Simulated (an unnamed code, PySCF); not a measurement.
Process, species as SMILES: NC1CCC1 -> [NH]C1CCC1 + H atom (the H-N bond at the site shown breaks; other sites are not compared here)
Each molecule is optimised on its own at B3LYP-D3(BJ)/def2-TZVP (unnamed code), one conformer each, not searched for the lowest.

Property: bond dissociation energy (enthalpy at 298 K, with B3LYP-D3(BJ) rigid-rotor harmonic-oscillator terms from PySCF), in kcal/mol. Cores are frozen in the correlated levels unless marked. Open shells are spin-unrestricted. No spin-orbit coupling. No relativistic terms. CBS(X,Y): correlation extrapolated as X^-3; Hartree-Fock from the larger set. The bracket is a focal-point correction in the basis named.

| level | program | bond dissociation energy (kcal/mol) |
|---|---|---|
| PBE-D4/def2-TZVPD | unnamed code + dftd4 | 94.0 |
| BLYP-D3(BJ)/def2-TZVPD | unnamed code + dftd3 | [?] |
| revPBE-D4/def2-TZVPD | unnamed code + dftd4 | [?] |
| B3LYP-D4/def2-TZVPD | unnamed code + dftd4 | 95.3 |
| B3LYP/def2-TZVPD | unnamed code | 94.7 |
| PBE0-D3(BJ)/def2-TZVP | unnamed code + dftd3 | 94.2 |
| PBE0-D4/def2-TZVP | unnamed code + dftd4 | 94.2 |
| BHLYP/def2-TZVPD | unnamed code | 93.3 |
| r2SCANh/def2-TZVPD | unnamed code | 92.5 |
| r2SCAN0-D4/def2-TZVPD | unnamed code + dftd4 | 92.8 |
| HSE06/def2-TZVPD | unnamed code | [?] |
| LC-wPBE/def2-TZVPD | unnamed code | 95.2 |
| wB97X-V/def2-TZVPD | unnamed code | [?] |
| CCSD/6-31G | unnamed code | 85.4 |
| CCSD/cc-pVTZ | unnamed code | 96.4 |
| RI-MP2/CBS(cc-pVTZ,cc-pVQZ)+[CCSD(T)-MP2]/cc-pVTZ | unnamed code | 99.9 |

Question: Fill in the missing entries.

Answer: 
- BLYP-D3(BJ)/def2-TZVPD, bond dissociation energy (kcal/mol): 93.1
- revPBE-D4/def2-TZVPD, bond dissociation energy (kcal/mol): 92.4
- HSE06/def2-TZVPD, bond dissociation energy (kcal/mol): 94.1
- wB97X-V/def2-TZVPD, bond dissociation energy (kcal/mol): 96.8
